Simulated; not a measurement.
Program: an electronic-structure code. Geometries: PBE0-D4/def2-TZVP. ΔE: electronic, gas phase. CBS: MP2 limit from def2 TZ/QZ plus the TZ coupled-cluster correction, frozen cores. def2 core potentials past Kr. For I outer-core shells are correlated without core-valence functions, which leaves a few kJ/mol of doubt a bond. One conformer a species, not always the lowest.

`CC([SiH3])I` + `C[CH2][AlH][CH3]` → `C[CH2][AlH][SiH3]` + `CC(C)I`  (formal exchange of groups at the Si–C bond)

`CC([SiH3])I`:

Z-matrix (Å, degrees):
```
Si
C 1 1.883
I 1 3.248 2 39.7
H 1 1.484 2 109.2 3 62.6
H 1 1.491 2 108.6 3 -178.7
H 1 1.483 2 110.4 3 -58.9
C 2 1.515 1 114.6 3 -122.7
H 2 1.091 1 110.2 3 111.1
H 7 1.092 2 111.5 1 57.5
H 7 1.092 2 111.8 1 178.6
H 7 1.096 2 109.4 1 -61.7
```

`C[CH2][AlH][CH3]`:

```xyz
13

C     0.825    0.326   -1.557
C    -0.126    1.163   -0.703
Al   -0.775    0.349    0.959
C    -0.253   -1.448    1.523
H     1.733    0.060   -1.009
H     0.363   -0.614   -1.873
H     1.140    0.849   -2.466
H     0.344    2.121   -0.438
H    -1.007    1.457   -1.290
H    -1.768    1.191    1.882
H     0.437   -1.938    0.832
H    -1.134   -2.092    1.629
H     0.222   -1.423    2.510
```

`C[CH2][AlH][SiH3]`:

Z-matrix (Å, degrees):
```
C
C 1 1.527
H 1 1.094 2 111.7
H 1 1.094 2 112.3 3 -120.3
H 1 1.094 2 111.7 3 119.3
Al 2 1.961 1 116.6 3 -59.8
H 2 1.099 1 110.5 3 63.0
H 2 1.099 1 110.5 3 177.6
Si 6 2.463 2 119.5 1 -0.3
H 6 1.594 2 119.5 1 179.7
H 9 1.491 6 114.2 2 -179.4
H 9 1.494 6 110.8 2 59.5
H 9 1.494 6 110.9 2 -58.3
```

`CC(C)I`:

Z-matrix (Å, degrees):
```
C
C 1 1.510
H 1 1.090 2 111.9
H 1 1.092 2 111.1 3 121.3
H 1 1.096 2 109.1 3 -119.8
C 2 1.510 1 113.5 3 179.7
I 2 2.172 1 109.5 3 -57.7
H 2 1.090 1 110.8 3 54.2
H 6 1.090 2 111.9 1 -179.7
H 6 1.092 2 111.1 1 59.0
H 6 1.096 2 109.1 1 -59.9
```

| species | SCS-MP2/def2-QZVPP energy (Eh) |
| --- | --- |
| `CC([SiH3])I` | -666.57868 |
| `C[CH2][AlH][CH3]` | -361.50089 |
| `C[CH2][AlH][SiH3]` | -612.50534 |
| `CC(C)I` | -415.56382 |

Task: Work out ΔE.

Result: ΔE = (-612.50534) + (-415.56382) − (-666.57868) − (-361.50089) = 0.01041 Eh = +27.3 kJ/mol. CCSD(T)/CBS gives +21.9 kJ/mol.

Largest T1 diagnostic among the species: 0.011.

Wall times of runs on species here (11 to 13 atoms): MP2/def2-QZVPP single point (4 runs), 16 to 39 s each; PBE0-D4/def2-TZVP relaxation (4 runs), 19 s to 2.7 min each; PBE0-D4/def2-TZVP vibrational analysis (2 runs), 2 min each. They ran on 4 threads of various Arm Neoverse and Intel Xeon processors. The hosts were shared, and the program was a development build.
